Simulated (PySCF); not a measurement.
Isomers of C5H6F3P, one GFN2-xTB conformer each. Single-point energies are computed at PBE0/pcSseg-1 (PySCF, gas phase, no added dispersion term), electronic only.

Question: Rank them by PBE0/pcSseg-1 energy, lowest first (kcal/mol).
A. `[CH3:1][CH2:2][C:3]1=[C:4]([C:5]([F:6])([F:7])[F:8])[PH:9]1` with C1–C2–C3–C4 -1°
B. `[F:1][C:2]([F:3])([F:4])[P:5]1[CH2:6][CH:7]=[CH:8][CH2:9]1` with C2–P5–C6–C7 85°, P5–C6–C7–C8 8°, C7–C8–C9–P5 -8°, C2–P5–C9–C8 -85°
C. `[CH2:1]=[C:2]([CH3:3])[PH:4][C:5]([F:6])=[C:7]([F:8])[F:9]` with C1–C2–P4–C5 100°, C2–P4–C5–F6 75°
D. `[F:1][C:2]([F:3])=[C:4]([F:5])[P:6]1[CH2:7][CH2:8][CH2:9]1` with C2–C4–P6–C7 -69°, C4–P6–C7–C8 -79°, P6–C7–C8–C9 -18°, C7–C8–C9–P6 18°, C4–P6–C9–C8 81°
E. `CC#CP(C)C(F)(F)F`
F. `[F:1][C:2]([F:3])=[C:4]([F:5])[PH:6][CH:7]1[CH2:8][CH2:9]1` with C2–C4–P6–C7 114°, C4–P6–C7–C8 -68°

Answer: B (0.0), E (27.9), A (28.8), D (38.6), C (45.0), F (48.6).

As drawn, the highest has a three-membered ring, which the lowest lacks. Neighbours under 2.5 kcal/mol apart (CC#CP(C)C(F)(F)F and CCC1=C(C(F)(F)F)P1) can change places with a better method, another conformer or zero-point energy. GFN2-xTB itself gives, in the same order: 0.0, 27.0, 33.4, 23.5, 36.5, 33.5. Both levels put the same isomer lowest; measured from each level's own lowest isomer, the values differ by up to 15.1 kcal/mol (FC(F)=C(F)P1CCC1: 23.5 against 38.6).

Question: Which frontier levels, dipoles and rotational constants go with these structures?

Answer: 
```json
{"SMILES": "FC(F)(F)P1CC=CC1", "HOMO (eV, PBE0/pcSseg-1)": "-7.50", "LUMO (eV)": "0.13", "dipole (D)": "2.59", "A, B, C (MHz)": "2323, 1165, 1123"}
{"SMILES": "CC#CP(C)C(F)(F)F", "HOMO (eV, PBE0/pcSseg-1)": "-7.21", "LUMO (eV)": "-0.32", "dipole (D)": "3.01", "A, B, C (MHz)": "2076, 901.6, 759.9"}
{"SMILES": "CCC1=C(C(F)(F)F)P1", "HOMO (eV, PBE0/pcSseg-1)": "-7.24", "LUMO (eV)": "-0.90", "dipole (D)": "3.17", "A, B, C (MHz)": "1595, 1131, 759.5"}
{"SMILES": "FC(F)=C(F)P1CCC1", "HOMO (eV, PBE0/pcSseg-1)": "-6.64", "LUMO (eV)": "-0.26", "dipole (D)": "2.22", "A, B, C (MHz)": "2315, 1003, 848.7"}
{"SMILES": "C=C(C)PC(F)=C(F)F", "HOMO (eV, PBE0/pcSseg-1)": "-7.06", "LUMO (eV)": "-0.52", "dipole (D)": "1.84", "A, B, C (MHz)": "2160, 858.2, 746.5"}
{"SMILES": "FC(F)=C(F)PC1CC1", "HOMO (eV, PBE0/pcSseg-1)": "-6.98", "LUMO (eV)": "0.04", "dipole (D)": "2.27", "A, B, C (MHz)": "2268, 815.9, 760.0"}
```

Run times: 6 timed runs behind this (PBE0/pcSseg-1 NMR shielding; inputs of 15 atoms) took 28 s to 1.9 min of wall time each (median 61 s), on one thread of Arm Neoverse V1 or Arm Neoverse V2 (where recorded). Some hosts were shared, so the times are rough.
